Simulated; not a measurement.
Several settings on one geometry of (H2In-mu-OEt)2 (C₄H₁₄In₂O₂) (that of the charge 0 singlet, PBE-D4/def2-SVP). The program on 2 threads of AMD EPYC 7R13 on a shared host and a share (18 GiB) of an NVIDIA H100 80GB HBM3; times are rough.

Cartesian coordinates in Å:
```
In -1.266 -1.131 -0.574
H -1.094 -2.679 -1.317
H -2.584 -0.088 -0.133
O 0.273 0.162 -1.483
C -0.103 1.390 -2.099
C 1.075 2.019 -2.830
In 1.783 0.170 0.125
H 3.019 -0.941 -0.338
H 1.716 1.736 0.873
O 0.201 -1.042 1.069
C -0.232 -0.761 2.395
C -1.170 -1.846 2.907
H -0.925 1.191 -2.826
H -0.512 2.110 -1.349
H 1.896 2.269 -2.123
H 0.775 2.960 -3.333
H 1.478 1.326 -3.595
H 0.660 -0.700 3.062
H -0.737 0.236 2.454
H -1.486 -1.641 3.950
H -2.091 -1.901 2.288
H -0.676 -2.837 2.878
```

Totals from different functionals, basis sets or treatments of relativity can't be compared as stabilities.

In the def2 sets In takes a core potential; there is no spin–orbit coupling. Correlated methods freeze 42 core orbitals; core or outer-core shells of In are correlated, in sets that lack core-valence functions.

The spins typed aren't always the lowest for that charge.

**Question.** Give the basis size and estimate the energy, ⟨S²⟩ and time of these runs.

```
run               method  charge    state                                                    further keys
  1      RHF, rpa/STO-3G       0  singlet                     scf: {omitted_lower_state_checks: [starts]}
  2  RKS PBEsol/def2-SVP       0  singlet  accuracy: high; scf: {lower_state_search: light}; forces asked
  3    ROKS PBE/def2-SVP      -1  doublet       scf: {omitted_lower_state_checks: [starts]}; forces asked
```

**Answer.** 
```json
{"run": "1", "functions": "98", "energy (Eh)": "-11671.8469", "⟨S²⟩": "–", "wall time": "4.4 s"}
{"run": "2", "functions": "206", "energy (Eh)": "-689.2982", "⟨S²⟩": "–", "wall time": "11 s"}
{"run": "3", "functions": "206", "energy (Eh)": "-690.9292", "⟨S²⟩": "–", "wall time": "6 s"}
```

The highest occupied level of an anion often lies above zero with these methods, and sets without diffuse functions describe the outer electron poorly.
